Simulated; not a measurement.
Results of a calculation; reference values are marked as such.
Question: Orbital eigenvalues (eV) of the astatine ion At79+, [He] 2s2 2p2, of relativity; Dirac values are averaged over j with weights 2j + 1. Spin-unpolarised spherical Kohn-Sham, PBE, point nucleus unless stated (finite: rms radius 5.5391 fm), a radial shooting solver on a logarithmic mesh with Libxc functionals. A level marked "c x" has the speed of light scaled by that factor and shares open shells by 2j + 1; other Dirac levels either fill j = l - 1/2 first or share by 2j + 1.

shell  non-rel.
1s       -94331
2s       -22509
2p       -22245

Give the values at the level "Dirac, low j first".

Answer: 
shell  Dirac, low j first  change of magnitude (%)
1s                -105370                   +11.70
2s                 -25840                   +14.79
2p                 -23579                    +6.00

Timing: two timed runs behind this took 0.05 s of wall time each, on one thread (processor not recorded).
